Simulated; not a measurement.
Reaction (ligand exchange at a Zn–N bond): `[NH2][Zn][OH]` + CH₃OH → `C[O][Zn][OH]` + NH₃

Computed with an electronic-structure code on PBE0-D4/def2-TZVP structures; ΔE is electronic, products minus reactants. CCSD(T)/CBS adds triple-zeta CCSD(T) − MP2 to the extrapolated MP2 energy (def2 sets, frozen cores). This one scheme is used for every species. Functionals use def2-TZVPP. B3LYP here is the variant with VWN-RPA as its local correlation; programs differ in this. HSE06 is defined as in plane-wave codes. Scalar relativity is left out up to krypton. One conformer a species, not always the lowest.

```
             level  ΔE (kJ/mol)  difference from CCSD(T)/CBS
            PBE-D4        -10.6                          2.1
           BLYP-D4        -15.3                         -2.6
          B3LYP-D4        -14.0                         -1.3
          HSE06-D4         -9.9                          2.8
           ωB97X-V        -12.8                         -0.1
          PBE-QIDH        -10.8                          1.9
              BLYP        -13.6                         -0.9
              PBE0         -9.1                          3.6
           r2SCANh        -12.3                          0.4
           r2SCAN0        -11.5                          1.2
             HSE06         -9.1                          3.6
     CCSD/def2-SVP        -28.6                        -15.9
CCSD(T)/def2-TZVPP        -12.6                          0.1
    MP2/def2-QZVPP        -11.3                          1.4
     MP2/CBS(def2)        -10.7                          2.0
    CCSD/CBS(def2)        -13.1                         -0.4
       CCSD(T)/CBS        -12.7                            0
```

Largest T1 diagnostic among the species: 0.017.

In def2-TZVPP, CCSD(T) changes the Hartree–Fock value by +5.9 kJ/mol (the triples alone add +0.3 kJ/mol) and MP2 changes it by +7.9 kJ/mol. Leaving LDA and LC-ωPBE aside and taking each functional with its dispersion term where it has one, the values, not all of them listed here, spread over 7.8 kJ/mol, from B97M-V to PBE0-D4. LDA lies +4.2 kJ/mol from PBE without D4.

CCSD(T)/CBS has its own doubt, a few kJ/mol, so smaller differences from it don't rank the levels.

Wall times of runs on species here (4 to 8 atoms): CCSD(T)/def2-SVP single point (2 runs), 0.51 to 0.55 s each on 2 threads; PBE-D4/def2-TZVPP single point (4 runs), 1.1 to 2.1 s each on 2 to 4 threads; LC-wPBE/def2-TZVPP single point (3 runs), 0.75 to 2.1 s each on 2 to 4 threads; B97M-V/def2-TZVPP single point (4 runs), 1.2 to 7.5 s each on 2 to 4 threads; PBE0-D4/def2-TZVP relaxation (4 runs), 2.4 to 23 s each on 2 to 4 threads; CCSD(T)/def2-QZVPP single point (2 runs), 10 to 87 s each on 2 threads. They ran on AMD EPYC 7R13 or Arm Neoverse V1 (where recorded). Some hosts were shared with other jobs. The program was a development build.
